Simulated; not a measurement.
Reactions of C$_{2}$H$_{5}$NSi (`N#CC[SiH3]`).

Calculated with an electronic-structure code (gas phase, PBE0-D4/def2-TZVP geometries, no zero-point term in ΔE). CBS: MP2 limit from def2 TZ/QZ plus the TZ coupled-cluster correction, frozen cores. This one scheme is used for every species. Triplets are unrestricted, without spin–orbit coupling. Each species was taken in one conformer, which may not be the lowest.

(1) Order these by ΔE at CCSD(T)/CBS, lowest first. (An estimate is asked.)
A. `N#CC[SiH3]` → `[CH2]` (triplet) + `N#C[SiH3]`
B. `N#CC[SiH3]` → `NC1=C[SiH2]1`
C. `N#CC[SiH3]` + `[CH3][AlH][OH]` → `[CH3][AlH][O]C[SiH3]` + `C#N`
D. `N#CC[SiH3]` + `OB(O)O[SiH3]` → `OB(O[SiH3])O[SiH3]` + `CC#N`
E. `N#CC[SiH3]` → `C1=N[SiH2]C1`

Largest T1 diagnostic: 0.014, for `C#N`.

Results:

(1) D (-82.6 kJ/mol), E (+37.7 kJ/mol), C (+106.6 kJ/mol), B (+134.0 kJ/mol), A (+425.0 kJ/mol).

Wall times of runs on species here: PBE0-D4/def2-TZVP vibrational analysis (9 runs), 1.9 s to 2.1 min each. They ran on 2 to 4 threads of various AMD EPYC, Arm Neoverse and Intel Xeon processors (where recorded). Some shared hosts; development build.
